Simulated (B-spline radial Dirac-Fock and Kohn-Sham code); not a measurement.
## Core and valence levels of No²⁺

System: the No²⁺ ion in the configuration [Rn] 5f14, inside a Watson sphere of charge -2 and radius 2.2 Å (a model of the Madelung potential; inside it an electron's potential energy is raised by 13.1 eV); nuclear rms radius 5.8989 fm (A = 259).

Input file task.json (cfg lists n, l and occupation; rrms is the nuclear radius in fm):

```json
{"items": [{
  "Z": 102,
  "q": 2,
  "cfg": [[1, 0, 2], [2, 0, 2], [2, 1, 6], [3, 0, 2], [3, 1, 6], [3, 2, 10], [4, 0, 2], [4, 1, 6], [4, 2, 10], [4, 3, 14], [5, 0, 2], [5, 1, 6], [5, 2, 10], [5, 3, 14], [6, 0, 2], [6, 1, 6]],
  "A": 259,
  "rrms": 5.8989,
  "watson": [-2, 2.2],
  "do": ["binding"]
}]}
```

Launch: `python xray_run.py task.json out`

Model: Dirac-Fock ΔSCF + Breit + QED. Program: a radial B-spline solver. Correlation energy is missing from these numbers. Energies are counted from the vacuum level.

All terms are in eV, carry their sign (relaxation lowers the binding energy) and add up to the binding energy; ⟨r⟩ is the mean radius of the orbital in the initial state.

```csv
subshell,−ε (Koopmans),relaxation,Breit,QED,binding energy,⟨r⟩ (bohr)
K (1s),150390.5,-118.05,-693.39,-372.11,149207.0,0.012
L1 (2s),29466.8,-71.63,-91.23,-66.13,29237.8,0.048
L2 (2p1/2),28501.9,-78.35,-151.48,-9.00,28263.0,0.038
L3 (2p3/2),22009.8,-69.79,-73.31,-9.45,21857.3,0.050
M1 (3s),7767.8,-42.55,-18.95,-15.45,7690.9,0.125
M2 (3p1/2),7324.3,-44.48,-31.71,-2.60,7245.5,0.117
M3 (3p3/2),5775.5,-39.72,-14.36,-2.68,5718.7,0.138
M4 (3d3/2),5093.7,-43.88,-13.47,0.94,5037.3,0.118
M5 (3d5/2),4802.8,-42.42,-8.97,0.26,4751.7,0.124
N1 (4s),2140.9,-22.08,-4.68,-4.27,2109.9,0.270
N2 (4p1/2),1932.8,-22.40,-7.93,-0.63,1901.8,0.267
N3 (4p3/2),1503.9,-19.84,-3.06,-0.69,1480.3,0.305
N4 (4d3/2),1178.1,-20.37,-2.50,0.27,1155.5,0.298
N5 (4d5/2),1102.4,-19.66,-1.37,0.10,1081.5,0.309
N6 (4f5/2),673.4,-20.93,-0.33,0.28,652.4,0.291
N7 (4f7/2),652.3,-20.54,0.18,0.20,632.2,0.297
O1 (5s),513.3,-10.27,-1.16,-1.16,500.7,0.550
O2 (5p1/2),424.5,-9.92,-1.91,-0.15,412.5,0.566
O3 (5p3/2),312.8,-8.21,-0.61,-0.16,303.8,0.646
O4 (5d3/2),181.5,-7.22,-0.38,0.07,173.9,0.706
O5 (5d5/2),164.5,-6.70,-0.13,0.03,157.7,0.734
O6 (5f5/2),17.01,-4.07,0.07,0.04,13.05,1.012
O7 (5f7/2),14.37,-3.74,0.13,0.03,10.79,1.052
P1 (6s),77.55,-2.10,-0.22,-0.24,74.99,1.228
P2 (6p1/2),48.56,-1.76,-0.31,-0.02,46.47,1.351
P3 (6p3/2),29.97,-0.99,-0.07,-0.02,28.89,1.631
```

For the deepest level, K (1s), the Breit terms make up -0.465 % of the binding energy, QED -0.249 % and orbital relaxation -0.079 %.

Spin-orbit splittings: 2p 6405.8 eV, 3p 1526.8 eV, 3d 285.6 eV, 4p 421.5 eV, 4d 73.98 eV, 4f 20.22 eV, 5p 108.7 eV, 5d 16.24 eV.

Values without a named source are computed, but for edge energies of neutral atoms, which are taken from tables.
